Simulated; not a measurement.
Input (wB97X-V/def2-TZVP):

Input:
```yaml
crystal:
  periodic: [false, false, false]
  atoms:
    - {symbol: Ag, position_ang: [-0.00000000, -0.00000000, -0.32092593]}
    - {symbol: F, position_ang: [0.00000000, 0.00000000, 1.67594652]}
basis:
  gaussian:
    orbitals: def2-TZVP
hamiltonian:
  xc: {name: wB97X-V}
relax: {f_tol: 0.003, max_steps: 100}
```

End of the output:

```
integrals: 0.06 GiB planned
110 factors; integrals over basis functions are off by at most 2.0e-5 eV
mean field: 0.22 GiB planned
mean field -6715.73495610 eV, -246.7987075481 hartree, gradient 1.8e-5 eV, S^2 0.000000; 0 other end points of the search recorded, 0 dependent functions left out
the calculation of the forces begins
reference -6715.73495388 eV, -246.7987074665 hartree; 14, 14 occupied and 57, 57 virtual orbitals, 514 factors
relax step   2: F+E_penalty+E_count = -6715.73495610 eV  Δ(F+E_penalty+E_count) = -2.307e-4 eV  max|allowed force component| = 2.383e-2 eV/Å  Δτ_max = 0.0021 Å  (36 SCF iters, accepted)
these checks for a lower state are left out or cut short: starts, cluster_reference, orbital_swaps, neighbouring_geometries, increment
integrals: 0.03 GiB planned
514 factors; their error is unknown
integrals: 0.06 GiB planned
110 factors; integrals over basis functions are off by at most 2.0e-5 eV
mean field: 0.22 GiB planned
mean field -6715.73497480 eV, -246.7987082352 hartree, gradient 6.2e-5 eV, S^2 0.000000; 0 other end points of the search recorded, 0 dependent functions left out
the calculation of the forces begins
reference -6715.73497258 eV, -246.7987081535 hartree; 14, 14 occupied and 57, 57 virtual orbitals, 514 factors
relax step   3: F+E_penalty+E_count = -6715.73497480 eV  Δ(F+E_penalty+E_count) = -1.870e-5 eV  max|allowed force component| = 1.455e-4 eV/Å  Δτ_max = 0.0008 Å  (24 SCF iters, accepted)
integrals: 0.03 GiB planned
514 factors; their error is unknown
integrals: 0.06 GiB planned
110 factors; integrals over basis functions are off by at most 2.0e-5 eV
mean field: 0.22 GiB planned
mean field evaluation 32: about -6715.7350 eV, gradient 6.2e-5 eV
mean field -6715.73497480 eV, -246.7987082352 hartree, gradient 6.2e-5 eV, S^2 0.000000; 1 other end points of the search recorded, 0 dependent functions left out
the calculation of the forces begins
reference -6715.73497258 eV, -246.7987081535 hartree; 14, 14 occupied and 57, 57 virtual orbitals, 514 factors
Total energy: -6715.73497258 eV, -246.7987081535 hartree
Atom 0 at     0.000000    -0.000000    -0.318049 Å, force     0.000000    -0.000000    -0.000146 eV/Å
Atom 1 at    -0.000000     0.000000     1.673070 Å, force    -0.000000    -0.000000     0.000146 eV/Å
Dipole moment:     0.000000    -0.000000    -1.278174 e Å
```
